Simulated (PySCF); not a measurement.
SCF from a fresh guess for singlet [LrF4]-, at the PBE minimum. PySCF input:

```python
from pyscf import gto, scf, dft
mol = gto.M(atom='''
Lr     0.000000     0.000000     0.000000
F      1.192510     1.192510    -1.195240
F     -1.192510    -1.192510    -1.195240
F      1.192510    -1.192510     1.195240
F     -1.192510     1.192510     1.195240''',
    basis={'Lr': 'Stuttgart RSC 1997', 'F': 'def2-SVP'},
    ecp={'Lr': 'Stuttgart RSC 1997'},
    charge=-1, spin=0)
mf = dft.RKS(mol, xc='PBE')
mf.grids.atom_grid = (50, 194)
aux = {'Lr': 'AutoAux', 'F': 'def2-universal-JKFIT'}  # AutoAux: made from the orbital basis by basis_set_exchange (get_aux=1)
mf = mf.density_fit(auxbasis=aux)
mf.conv_tol = 1e-08
mf.diis_space = 10
mf.max_cycle = 60
mf.verbose = 4
# dm0: spherical densities of the free atoms in this basis, scaled to the electron count
mf.kernel(dm0)
```

Excerpt of the output (cycles and frontier levels); where DIIS stalls, ADIIS, DIIS with a small level shift and a second-order solver take over in turn:

```
init E= -1412.42320895216
  HOMO = 0.135381652949433  LUMO = 0.157872605393885  gap/eV = 0.61201
cycle= 1 E= -1331.79104222041  delta_E= 80.6  |g|= 21.3  |ddm|= 12.5
  HOMO = -5.26934317839793  LUMO = -4.05645270058668  gap/eV = 33.00443
cycle= 2 E= -918.295844529468  delta_E=  413  |g|= 63.6  |ddm|=  244
  HOMO = -3.1351158847236  LUMO = -2.91381498971528  gap/eV = 6.02190
cycle= 3 E= -1038.79514457131  delta_E= -120  |g|= 64.3  |ddm|=  168
  HOMO = -3.13857447242406  LUMO = -2.91368501672821  gap/eV = 6.11955
cycle= 4 E= -1034.36655783891  delta_E= 4.43  |g|= 64.4  |ddm|= 4.05
  HOMO = -2.23295220334183  LUMO = -2.2092672162989  gap/eV = 0.64450
cycle= 5 E= -1176.81270391639  delta_E= -142  |g|= 55.3  |ddm|= 35.5
  HOMO = -2.34988130812369  LUMO = -2.32714360681656  gap/eV = 0.61872
cycle= 6 E= -1167.09230670396  delta_E= 9.72  |g|= 55.7  |ddm|= 3.52
  HOMO = -2.37443544498765  LUMO = -2.35108852181841  gap/eV = 0.63530
... 98 lines left out ...
cycle= 56 E= -535.675002533236  delta_E=  241  |g|= 14.1  |ddm|= 6.14e+03
  HOMO = -15.3600251574017  LUMO = -15.0545262930029  gap/eV = 8.31305
cycle= 57 E= -776.695547514195  delta_E= -241  |g|= 55.5  |ddm|= 6.09e+03
  HOMO = -15.3663671780607  LUMO = -15.0615539560745  gap/eV = 8.29439
cycle= 58 E= -776.665513891699  delta_E= 0.03  |g|= 55.5  |ddm|= 7.45
  HOMO = -15.3726554958515  LUMO = -15.0686469406434  gap/eV = 8.27249
cycle= 59 E= -776.641716309076  delta_E= 0.0238  |g|= 55.5  |ddm|= 6.26
  HOMO = -15.3726085891621  LUMO = -15.0684019150308  gap/eV = 8.27789
cycle= 60 E= -776.642145482613  delta_E= -0.000429  |g|= 55.5  |ddm|= 1.58
SCF not converged.
init E= -1412.42320895216
  HOMO = 0.135381652949366  LUMO = 0.157872605393883  gap/eV = 0.61201
cycle= 1 E= -1331.79104222037  delta_E= 80.6  |g|= 21.3  |ddm|= 12.5
  HOMO = -5.26934317840038  LUMO = -4.05645270059005  gap/eV = 33.00443
cycle= 2 E= -918.29584452908  delta_E=  413  |g|= 63.6  |ddm|=  244
cycle= 3 E= -536.146697548149  delta_E=  382  |g|=   14  |ddm|=  247
  HOMO = -2.02505438335033  LUMO = -2.01883583355528  gap/eV = 0.16922
cycle= 4 E= -1361.22367297409  delta_E= -825  |g|= 22.2  |ddm|= 69.4
  HOMO = -1.05554343743358  LUMO = -0.474520049742982  gap/eV = 15.81045
cycle= 5 E= -1405.6584759873  delta_E= -44.4  |g|= 4.13  |ddm|= 54.6
  HOMO = 0.127038084694847  LUMO = 0.21992739617341  gap/eV = 2.52765
cycle= 6 E= -1370.69780321341  delta_E=   35  |g|= 8.72  |ddm|= 12.5
  HOMO = -0.088839585426694  LUMO = 0.030783151144945  gap/eV = 3.25510
cycle= 7 E= -1405.29571774062  delta_E= -34.6  |g|= 4.36  |ddm|= 10.6
... 17 lines left out ...
cycle= 16 E= -1408.27958634253  delta_E= -0.00063  |g|= 0.0297  |ddm|= 0.0373
  HOMO = -0.114476381943896  LUMO = 0.0912446336904451  gap/eV = 5.59795
cycle= 17 E= -1408.27947978806  delta_E= 0.000107  |g|= 0.0649  |ddm|= 0.0268
  HOMO = -0.115245922290869  LUMO = 0.0912114357031143  gap/eV = 5.61799
cycle= 18 E= -1408.2796011805  delta_E= -0.000121  |g|= 0.0158  |ddm|= 0.0184
  HOMO = -0.114468372880385  LUMO = 0.0912433415991429  gap/eV = 5.59770
cycle= 19 E= -1408.27960433694  delta_E= -3.16e-06  |g|= 0.0191  |ddm|= 0.0127
  HOMO = -0.11500780019687  LUMO = 0.0912108131214845  gap/eV = 5.61149
cycle= 20 E= -1408.27962345258  delta_E= -1.91e-05  |g|= 0.00385  |ddm|= 0.00855
SCF not converged.
init E= -1408.27962345258
  HOMO = -0.11486586477161  LUMO = 0.191217815950965  gap/eV = 8.32896
cycle= 1 E= -1408.27961649314  delta_E= 6.96e-06  |g|= 0.0149  |ddm|= 0.00571
  HOMO = -0.115339584739216  LUMO = 0.191186160177006  gap/eV = 8.34099
cycle= 2 E= -1408.27950851993  delta_E= 0.000108  |g|= 0.0584  |ddm|= 0.022
  HOMO = -0.115011627790977  LUMO = 0.191209696422482  gap/eV = 8.33271
cycle= 3 E= -1408.27962360161  delta_E= -0.000115  |g|= 0.00272  |ddm|= 0.017
  HOMO = -0.114976310067643  LUMO = 0.191212529515958  gap/eV = 8.33182
cycle= 4 E= -1408.27962393994  delta_E= -3.38e-07  |g|= 0.000341  |ddm|= 0.000978
  HOMO = -0.114978912266628  LUMO = 0.191211341308595  gap/eV = 8.33186
cycle= 5 E= -1408.27962395143  delta_E= -1.15e-08  |g|= 5.65e-05  |ddm|= 0.000239
  HOMO = -0.114979253621142  LUMO = 0.191211168806827  gap/eV = 8.33187
cycle= 6 E= -1408.27962395173  delta_E= -3.06e-10  |g|= 1.06e-05  |ddm|= 4.02e-05
  HOMO = -0.114980468828056  LUMO = 0.0912110312113643  gap/eV = 5.61076
Extra cycle  E= -1408.27962395169  delta_E= 4.46e-11  |g|= 3.66e-05  |ddm|= 1.45e-05
converged SCF energy = -1408.27962395169
```

No lower solution of this spin was found by a stability analysis within the restricted form, which does not test spin polarisation.

Stability towards spin polarisation was not tested. The basis has no diffuse functions, which an anion would want. Spin–orbit coupling, left out here, can matter for elements this heavy.

The search for the lowest solution, with the stability check, took 40 s on 4 threads of a shared Arm Neoverse V1 host, with 143 basis functions; the process peaked at 0.51 GiB.
